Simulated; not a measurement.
Results of a calculation; reference values are marked as such.
Removal energies from the actinium ion Ac13+, [Xe] 4f14 5d(3/2: 4, 5/2: 4), by Delta-SCF beside the eigenvalue of the level emptied. Code: a radial shooting solver on a logarithmic mesh with Libxc functionals. Model: Dirac Kohn-Sham, relativistic LDA (MacDonald-Vosko exchange, VWN5 correlation), spin-unpolarised, spherical densities, finite nucleus; Fermi nuclear charge, rms radius of each element as measured or else 0.836 A^(1/3) + 0.57 fm. Sub-shells are occupied by j as written (lower j first in brackets).

5d5/2: final configuration [Xe] 4f14 5d(3/2: 4, 5/2: 3); Delta-SCF (eV) 281.43; -eigenvalue (eV) 269.31
5d3/2: final configuration [Xe] 4f14 5d(3/2: 3, 5/2: 4); Delta-SCF (eV) 288.81; -eigenvalue (eV) 276.44
5p3/2: final configuration [Kr] 4d10 4f14 5s2 5p(1/2: 2, 3/2: 3) 5d(3/2: 4, 5/2: 4); Delta-SCF (eV) 373.16; -eigenvalue (eV) 359.78
5p1/2: final configuration [Kr] 4d10 4f14 5s2 5p(1/2: 1, 3/2: 4) 5d(3/2: 4, 5/2: 4); Delta-SCF (eV) 418.92; -eigenvalue (eV) 404.56

Run times: 5 timed runs behind this took 0.14 s of wall time each, on one thread (processor not recorded).
